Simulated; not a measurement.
Reactions of C$_{2}$H$_{2}$O$_{2}$SSe, SMILES `O=C[Se]C(=O)S`.

Calculated with an electronic-structure code (gas phase, PBE0-D4/def2-TZVP geometries, no zero-point term in ΔE). CCSD(T)/CBS is the MP2 limit (def2-TZVPP, def2-QZVPP) plus CCSD(T) − MP2 in def2-TZVPP, frozen cores. This one scheme is used for every species, atoms too. Functionals use def2-TZVPP. No spin–orbit coupling; open shells (•) take unrestricted orbitals. Spin–orbit coupling would lower the free atoms: a little for C, O, S; clearly for Se. For Ge, Se outer-core shells are correlated without core-valence functions, so the limit isn't a true one: a few kJ/mol of doubt a bond, and 10 to 20 or more in all where bonds break to atoms. Scalar relativity is left out up to krypton. One conformer a species, not always the lowest.

```json
{"reaction": "`O=C[Se]C(=O)S` + `CCS` → `CCSC=O` + `O=C(S)[SeH]`", "LDA (SPW92) (kJ/mol)": "-40", "HF/CBS(def2) (kJ/mol)": "-40"}
{"reaction": "`O=C[Se]C(=O)S` + NH₃ → `NC(=O)S` + `O=C[SeH]`", "LDA (SPW92) (kJ/mol)": "-49", "HF/CBS(def2) (kJ/mol)": "-77"}
{"reaction": "`O=C[Se]C(=O)S` → 2 C• + 2 H• + 2 O• + S• + Se•", "LDA (SPW92) (kJ/mol)": "3839", "HF/CBS(def2) (kJ/mol)": "1921"}
{"reaction": "`O=C[Se]C(=O)S` + H₂ → `O=C(S)[SeH]` + `C=O`", "LDA (SPW92) (kJ/mol)": "-1", "HF/CBS(def2) (kJ/mol)": "-71"}
{"reaction": "`O=C[Se]C(=O)S` + `[NH2][GeH3]` → `O=C(S)[NH][GeH3]` + `O=C[SeH]`", "LDA (SPW92) (kJ/mol)": "-75", "HF/CBS(def2) (kJ/mol)": "-100"}
```

Give the CCSD(T)/CBS values in the same order. (Estimate.)

The program gave: -34, -35, 3128, -27, -67 kJ/mol.

Largest T1 diagnostic: 0.017, for `O=C[Se]C(=O)S`.

Wall times of runs on species here (2 to 11 atoms): PBE0-D4/def2-TZVPP single point (11 runs), 0.05 to 6 s each; MP2/def2-QZVPP single point (8 runs), 9 to 46 s each; PBE0-D4/def2-TZVP relaxation (11 runs), 0.15 s to 1.7 min each; PBE0-D4/def2-TZVP vibrational analysis (11 runs), 0.15 s to 3.6 min each. They ran on 2 to 4 threads of various AMD EPYC, Arm Neoverse and Intel Xeon processors (where recorded). Some hosts were shared with other jobs. The program was a development build.
